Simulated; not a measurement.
Starting geometry of a relaxation: F3OSi (intended: SMILES [O][Si](F)(F)F), all coordinates scaled by 0.88.

```xyz
5

O      1.4098    -0.1576     0.2099
Si     0.0561     0.0016    -0.0006
F     -0.3555     1.2939    -0.3119
F     -0.6689    -0.3533     1.1440
F     -0.4416    -0.7845    -1.0413
```
Charge 0, spin multiplicity 2.

Q: Describe the outcome of relaxing it with PBE0/def2-TZVP, unrestricted as run.

A: After 11 energy evaluations the energy has fallen by 110.3 kcal/mol and the intended bonds are there. The end point (Cs): minimum.

Final geometry:
```xyz
5

O      1.6031    -0.1744     0.2648
Si    -0.0135     0.0051    -0.0126
F     -0.3749     1.4849    -0.3719
F     -0.7176    -0.4207     1.3180
F     -0.4973    -0.8948    -1.1982
```

At the end point <S²> = 0.75. Bonds are judged by distance (1.2 times the sum of covalent radii, 1.32 for bridging hydrogen, 1.5 where pieces are held stiffly; atoms across a flat four-ring of two O, N, S or halogen bridges, and doubly bridged s-block atoms, are not joined).
